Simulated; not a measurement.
Values are calculated unless marked as measured or tabulated.
All-electron atom: No I in [Rn] 5f14 7s1 7f1 (not the ground configuration). Code: a radial shooting solver on a logarithmic mesh with Libxc functionals. Model: non-relativistic Kohn-Sham, r2SCAN, spin-polarised, spherical densities, point nucleus; open shells are filled with parallel spins first (spin-orbit coupling, left out, can overturn this in heavy ions); meta-GGA in the generalised Kohn-Sham scheme; relativity is left out, which matters for an element this heavy.

Unscreened Slater integrals over Kohn-Sham orbitals (eV). They are taken over the spin-up orbitals.

| integral | value |
|---|---|
| F0(7f,7f) | 0.83406 |
| F2(7f,7f) | 0.43080 |
| F4(7f,7f) | 0.30248 |
| F6(7f,7f) | 0.23422 |
| F0(7f,7s) | 1.2054 |
| G3(7f,7s) | 0.044271 |
| F0(7f,5f) | 1.2114 |
| F2(7f,5f) | 0.011164 |
| F4(7f,5f) | 0.0011899 |
| F6(7f,5f) | 0.00051455 |
| G0(7f,5f) | 0.00067662 |
| G2(7f,5f) | 0.00064826 |
| G4(7f,5f) | 0.00047696 |
| G6(7f,5f) | 0.00036470 |
| F0(7f,6p) | 1.2109 |
| F2(7f,6p) | 0.029698 |
| G2(7f,6p) | 0.0014187 |
| G4(7f,6p) | 0.00099047 |
| F0(7s,7s) | 5.8848 |
| F0(7s,5f) | 7.5503 |
| G3(7s,5f) | 0.23237 |
| F0(7s,6p) | 7.2749 |
| G1(7s,6p) | 0.46039 |
| F0(5f,5f) | 25.606 |
| F2(5f,5f) | 12.732 |
| F4(5f,5f) | 8.3408 |
| F6(5f,5f) | 6.1385 |
| F0(5f,6p) | 17.302 |
| F2(5f,6p) | 6.5949 |
| G2(5f,6p) | 3.4119 |
| G4(5f,6p) | 2.6173 |
| F0(6p,6p) | 14.580 |
| F2(6p,6p) | 7.9626 |

Derived for the open shells (J is the average intra-shell exchange parameter used in DFT+U). 7f: F4/F2 = 0.702, F6/F2 = 0.544, J = (286 F2 + 195 F4 + 250 F6)/6435 = 0.03741 eV.

The run behind this took 0.37 s of wall time on one thread (processor not recorded).
